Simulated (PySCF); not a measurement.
Molecule: SMILES C[S][Al]1[CH2]CC[CH2]1, C$_{5}$H$_{11}$AlS.

Cartesian coordinates in Å; atom numbers follow the order of the lines, from 1:
```xyz
18

C     3.330   -0.572   -0.636
S     2.768    1.012    0.112
Al    0.605    0.594    0.148
C    -0.380   -1.024   -0.485
C    -1.789   -0.408   -0.412
C    -1.949    0.466    0.840
C    -0.945    1.636    0.830
H     3.811   -0.344   -1.582
H     4.047   -1.023    0.042
H     2.485   -1.243   -0.793
H    -0.207   -1.429   -1.488
H    -0.328   -1.882    0.198
H    -2.561   -1.184   -0.415
H    -1.953    0.222   -1.290
H    -1.766   -0.161    1.718
H    -2.979    0.829    0.903
H    -0.894    2.102    1.820
H    -1.305    2.416    0.148
```

Frames of a GFN2-xTB Langevin trajectory at 400 K; GIAO PBE0/pcSseg-1 shieldings in PySCF 2.14.0 with density-fitted response routines, gas phase, non-relativistic; equivalent atoms averaged within each frame.

Scale: 13C (σ = 186.93 ppm), 1H (σ = 31.72 ppm) against TMS; 33S (σ = 503.73 ppm) against CS2; AlH4- for 27Al (σ = 489.97 ppm) (reference shieldings calculated alike). The references are static minima.

How do the shifts (ppm) fluctuate along the trajectory?

Answers


```tsv
time (fs)	C5/C6	C1	C4/C7	S2	Al3	H8/H9/H10	H13/H14/H15/H16	H11/H12/H17/H18
250	31.7	19.4	5.3	-63	213.8	2.70	1.26	-0.49
425	38.2	2.2	8.4	-131	186.4	2.47	2.01	0.60
625	34.0	10.6	16.7	-159	220.2	2.52	2.33	1.04
800	30.3	15.7	5.6	-115	188.4	2.75	1.24	-0.06
1000	30.3	13.3	9.5	-110	204.3	2.57	1.43	0.54
mean of frames	32.9	12.2	9.1	-115	202.6	2.60	1.66	0.33
standard deviation	3.3	6.5	4.6	35	15.0	0.12	0.49	0.60
```

5 frames give an uncertainty of the mean of about the standard deviation over 2.2 at best, since frames this close in time may not be independent; classical motion lacks zero-point vibration, and the reference would need the same averaging.

Run times: 5 timed runs behind this (PBE0/pcSseg-1 NMR shielding; inputs of 18 atoms) took 45 to 46 s of wall time each (median 46 s), on one thread of Arm Neoverse N1. The hosts were shared, so the times are rough.
